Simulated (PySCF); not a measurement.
Compound: C4H4F3NO2 (charge +1 and doublet state).
Structure used (GFN2-xTB), in Å, numbered top down from 1:
```
atom  x, y, z in Å
O1     3.4516   -0.0565    1.1061
C2     3.0054   -0.0127    0.0131
N3     1.5876   -0.0100   -0.2146
C4     0.7249   -0.0334    0.7920
C5    -0.6561   -0.0185    0.6399
O6    -1.1850    0.0294   -0.5747
C7    -2.5751    0.0388   -0.7144
F8    -2.8362    0.0900   -1.9896
F9    -3.0881   -1.0525   -0.1816
F10   -3.0826    1.0871   -0.0969
H11    3.5625    0.0295   -0.9294
H12    1.2435    0.0261   -1.1744
H13    1.1538   -0.0690    1.7919
H14   -1.3070   -0.0488    1.5104
```

The hyperfine couplings belong to this conformer and change with its torsions.

As a line formula: `O=CN[CH+][CH]OC(F)(F)F` [radical] (charge +1).

Method: UKS B3LYP, pcH-1 on C F H N O, non-relativistic, mean-field spin-orbit, GIAO in PySCF 2.14.0. The structure is a single GFN2-xTB conformer in the gas phase; no vibrational or solvent corrections. GFN2-xTB frequencies show an imaginary mode (103i cm⁻¹), so this geometry is no minimum at that level. A GFN2-xTB geometry isn't a minimum of the functional, and hyperfine couplings can be far from their values at a DFT geometry, by a factor of two or more for some ions and for spin on atoms past the first row. No stability test was run, so a lower SCF solution isn't excluded.

Question: The isotropic 17O couplings are -18.1, -5.5 MHz. Assign them to O1; O6.

Answer: 
```csv
site,a_iso (MHz),ρ(0) (bohr⁻³),position,distance from C5 (Å),spin population,largest |T| (MHz)
O1,-5.5,+0.0090,2 bonds from N3,4.13,+0.09,28.8
O6,-18.1,+0.0298,1 bond from C5,1.33,+0.13,56.2
```

Question: Match the computed a_iso(1H) values -35.1, -21.4, -13.3, -0.7 MHz with the sites H11; H12; H13; H14.

Answer: 
```csv
site,a_iso (MHz),ρ(0) (bohr⁻³),position,distance from C5 (Å),bound to,spin population there,largest |T| (MHz)
H11,-0.7,-0.0002,2 bonds from N3,4.50,C2,-0.04,4.9
H12,-21.4,-0.0048,1 bond from N3,2.63,N3,+0.27,18.3
H13,-13.3,-0.0030,"2 bonds from N3, on C4 of spin population +0.15",2.15,C4,+0.15,12.0
H14,-35.1,-0.0078,1 bond from C5,1.09,C5,+0.44,21.9
```

ρ(0) is the spin density at the nucleus and T the dipolar tensor; entries for several nuclei are means. The largest Mulliken spin populations are on C5 (+0.44), N3 (+0.27), C4 (+0.15) and O6 (+0.13). Main spin sites, with 60 % or more of the largest population: N3, C5; positions count bonds from the nearest.

Examples of negative spin density at the nucleus (bohr⁻³): C2 (-0.0105), C4 (-0.0093) and H14 (-0.0078).

Nuclei that the bonding pattern makes equivalent are averaged, as if the motion that swaps them (rotation, inversion, ring flip) were fast.

The SMILES `O=CN[CH+][CH]OC(F)(F)F` draws the unpaired electron on C5, whose computed spin population is only +0.44.

The run took 1.7 min (with the writing of density and orbital grids) on one thread, Arm Neoverse V1 (aarch64), on a shared host, and the process peaked at 0.96 GiB of memory.
